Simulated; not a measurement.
A nudged elastic band was laid between two geometries of ClH4OSbSi (8 atoms, charge 0, multiplicity 1).

The calculation used RKS BHLYP-D4/def2-SVP.

* movable images: 5
* climbing image: yes
* spring: 5.0 eV/Å²
* optimiser: quadratic models (default)
* start path: IDPP
* force threshold: 0.05 eV/Å
* iteration limit: 60
* end points: relaxed

Image 0:

```xyz
8
Properties=species:S:1:pos:R:3
O -1.523 0.132 0.699
Si -0.536 0.408 -0.585
Cl -0.051 2.424 -0.709
Sb 1.724 -0.827 -0.482
H -1.168 0.197 1.582
H -1.321 0.061 -1.779
H 0.986 -2.241 0.128
H 1.981 -0.211 1.089
```

Image 6:

```xyz
8
Properties=species:S:1:pos:R:3
O -1.884 0.033 0.500
Si -0.488 0.423 -0.278
Cl -0.068 2.442 -0.025
Sb 1.532 -0.832 0.711
H -1.952 0.165 1.442
H -0.744 0.185 -1.706
H 1.160 -2.241 -0.174
H 2.536 -0.232 -0.526
```

**Question.** Which bonds break or form, and what moves?

**Answer.** No bond is made or broken. The height of Sb4 over the plane of its neighbours goes from -1.07 to 1.06 Å.

**Question.** What energy profile does the band end with?

**Answer.** It converged. The highest image is number 3 of 0 to 6, 1.50 eV above the first end and 1.50 eV above the last; the last end lies 0.00 eV above the first. A vibrational analysis at the climbing image gives one clearly imaginary mode, 723i cm⁻¹: a first-order saddle point.

```
image  path coordinate (Å)  energy (eV)  height of Sb4 over the plane of its neighbours (Å)
    0                 0.00         0.00                                               -1.07
    1                 0.67         0.03                                               -1.03
    2                 1.33         0.34                                               -0.74
    3                 2.00         1.50                                               -0.02
    4                 2.61         0.43                                                0.66
    5                 3.22         0.04                                                1.00
    6                 3.84         0.00                                                1.06
```

**Question.** What is the geometry of the highest image?

**Answer.** 
```xyz
8
Properties=species:S:1:pos:R:3
O -1.966 0.226 0.181
Si -0.565 0.478 -0.621
Cl 0.143 2.401 -0.411
Sb 1.288 -0.869 0.313
H -1.922 0.178 1.135
H -0.857 0.216 -2.030
H 1.308 -2.518 0.467
H 2.663 -0.170 0.908
```

**Question.** What are the harmonic wavenumbers there?

**Answer.** 723i, 118, 154, 204, 272, 344, 395, 417, 562, 758, 801, 834, 918, 964, 2173, 2200, 2380, 4006 cm⁻¹.

The run took 81 s on 2 threads of Intel(R) Xeon(R) Platinum 8488C (Sapphire Rapids) (shared host), peak memory 0.25 GiB.
